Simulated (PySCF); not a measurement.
Run record: geometry optimisation, In(NHMe2)F3, `C[NH](C)->[In]([F])([F])[F]`.

Computed with PBE0-D3(BJ)/def2-SVP geometry optimisation, gas phase, def2 core potentials past Kr (PySCF 2.14.0). Start geometry: GFN2-xTB. The input is one job of a driver script: a line of settings, then coordinates in Å.

Input:
```
{"job": {"xc": "PBE0", "basis": "def2-SVP", "d3": "d3bj", "grid": 1, "maxiter": 30, "shake": 0.03, "kind": "geom"}, "charge": 0, "multiplicity": 1}
In     0.207990     0.206420    -1.911850
N      0.154550     0.305400     0.315420
C      0.898970    -0.797560     0.817320
C     -1.093010     0.345580     0.823880
H      0.620660     1.174660     0.536140
H      1.952170    -0.732690     0.412730
H      0.523950    -1.733060     0.531790
H      1.064680    -0.742910     1.921190
H     -1.213250     0.422000     1.985290
H     -1.731390     1.183150     0.436760
H     -1.725520    -0.583190     0.545020
F      2.119270     0.278040    -2.135350
F     -0.899310     2.023630    -2.127120
F     -0.899180    -1.393290    -2.108000
```

Task: Estimate the output.

Result: 
```
step   0  E = -624.13165714  max force = 0.139318
step   1  E = -624.16113245  max force = 0.027052
step   2  E = -624.16402437  max force = 0.015636
step   3  E = -624.16515339  max force = 0.006053
step   4  E = -624.16541523  max force = 0.001799
step   5  E = -624.16552355  max force = 0.001618
step   6  E = -624.16559652  max force = 0.001467
step   7  E = -624.16563129  max force = 0.001114
step   8  E = -624.16568583  max force = 0.000813
step   9  E = -624.16573319  max force = 0.001378
step  10  E = -624.16578465  max force = 0.001412
step  11  E = -624.16581988  max force = 0.001042
step  12  E = -624.16584224  max force = 0.000298
step  13  E = -624.16585637  max force = 0.000545
step  14  E = -624.16586982  max force = 0.000584
step  15  E = -624.16588648  max force = 0.000547
step  16  E = -624.16590066  max force = 0.000580
step  17  E = -624.16592099  max force = 0.000590
step  18  E = -624.16593405  max force = 0.000478
step  19  E = -624.16593030  max force = 0.000298
step  20  E = -624.16593416  max force = 0.000292
optimisation converged
```

Energies in Eh; «max force» is the largest Cartesian gradient component in Eh/bohr.

Task: How much energy does the optimisation release, in eV?

Result: E(step 0) − E(last step) = 0.034277 Eh, which is 0.933 eV.

In short: final energy -624.16593 Eh after 20 steps; dipole 6.07 D.

Task: Where do the atoms end?

Result: 0.132 Å rms from the input after alignment:
```
atom  x, y, z in Å
In1    0.2791    0.4940   -1.8351
N2     0.1707    0.3162    0.4271
C3     0.9103   -0.8916    0.8121
C4    -1.2480    0.2819    0.8004
H5     0.6142    1.1352    0.8451
H6     1.9609   -0.7828    0.5099
H7     0.4807   -1.7468    0.2709
H8     0.8493   -1.0788    1.8970
H9    -1.3812    0.1401    1.8856
H10   -1.7260    1.2199    0.4858
H11   -1.7262   -0.5481    0.2609
F12    2.2203    0.4694   -2.0957
F13   -0.7328    2.1459   -2.1223
F14   -0.6907   -1.1982   -2.0985
```

Task: Estimate the wall time. Hardware: Arm Neoverse V2, one thread, on a shared host. And the peak memory of the process?

Result: About 3.5 min, with 0.57 GiB resident at the peak, the Python interpreter and its libraries included.
Labels such as C1 count atoms from 1, the log's own numbers from 0.
